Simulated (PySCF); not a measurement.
Field gradients at the hydrogen positions

Species: C4H5F3OS.
Structure used (GFN2-xTB), in Å, numbered top down from 1:
```xyz
14
C4H5F3OS angstrom
C     -1.8111    0.8293    0.5374
C     -1.2964   -0.6074    0.3990
C      0.1653   -0.6800    0.6827
S      0.8340   -1.4036    1.9557
O      0.8849   -0.0193   -0.2963
C      2.2154    0.0950   -0.2284
F      2.6129    0.8059   -1.2798
F      2.8569   -1.0721   -0.2813
F      2.6463    0.7340    0.8590
H     -2.8782    0.8531    0.3365
H     -1.3065    1.4830   -0.1685
H     -1.6383    1.1972    1.5452
H     -1.8128   -1.2632    1.0990
H     -1.4731   -0.9524   -0.6223
```

Level: PBE0/pcSseg-1 (PySCF, non-relativistic); Q(2H) = 0.00286 b; rigid geometry, the same for H and D, with no vibrational averaging.

Q: Tabulate Vzz, the asymmetry η and χzz = 234.96 MHz × Q × Vzz for every hydrogen position.

A: 
```json
{"atom": "H10", "bonded to": "C1", "bond length (Å)": "1.086", "Vzz (au)": "0.3166", "η": "0.03", "χzz (kHz)": "213"}
{"atom": "H11", "bonded to": "C1", "bond length (Å)": "1.086", "Vzz (au)": "0.3126", "η": "0.03", "χzz (kHz)": "210"}
{"atom": "H12", "bonded to": "C1", "bond length (Å)": "1.087", "Vzz (au)": "0.3123", "η": "0.03", "χzz (kHz)": "210"}
{"atom": "H13", "bonded to": "C2", "bond length (Å)": "1.089", "Vzz (au)": "0.2999", "η": "0.04", "χzz (kHz)": "202"}
{"atom": "H14", "bonded to": "C2", "bond length (Å)": "1.092", "Vzz (au)": "0.2998", "η": "0.04", "χzz (kHz)": "201"}
```

The structure is a single GFN2-xTB conformer in the gas phase; no vibrational or solvent corrections. GFN2-xTB bond lengths can be off by several hundredths of an ångström, more for odd bonds, and the gradients follow them. With a basis this small, the couplings can be 20 % off.

The PBE0/pcSseg-1 NMR shielding run behind this (14 atoms in its input) took 26 s of wall time on one thread of Arm Neoverse V1, with a peak memory of 0.83 GiB. The host was shared, so the time is rough.
